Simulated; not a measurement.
The numbers below are computed, except where a source is named.
Task: Ionisation of At+, [Hg] 6p4, to At2+, [Hg] 6p3, under several functionals. Dirac Kohn-Sham, spin-unpolarised, spherical densities, finite nucleus; open shells are shared between the two j in proportion to 2j + 1; a radial shooting solver on a logarithmic mesh with Libxc functionals. The NIST Atomic Spectra Database gives 17.88 eV (semi-empirical). Rank these functionals by the error of their Delta-SCF ionisation energy: Wu-Cohen GGA; exchange-only LDA; PW91; LDA (Slater exchange, Perdew-Wang correlation); BLYP; PBE; LDA (Slater exchange, Perdew-Zunger correlation).

Result: From best to worst: exchange-only LDA 17.933 eV (+0.053); BLYP 18.809 eV (+0.929); PBE 18.938 eV (+1.058); Wu-Cohen GGA 19.008 eV (+1.128); PW91 19.011 eV (+1.131); LDA (Slater exchange, Perdew-Wang correlation) 19.199 eV (+1.319); LDA (Slater exchange, Perdew-Zunger correlation) 19.204 eV (+1.324). Spin polarisation and multiplet splitting are left out, so open shells lie too high by an amount that depends on their filling. Sharing an open shell by 2j + 1 raises it above the true ground level by a part of the spin-orbit splitting, which enters the differences from NIST.

Beside tabulated values, note that spin-unpolarised runs miss the spin-polarisation part of the exchange energy of open shells.

Time and hardware: 14 timed runs behind this took 0.21 to 0.23 s of wall time each (median 0.22 s), on one thread of Arm Neoverse N1. The hosts were shared with other jobs.
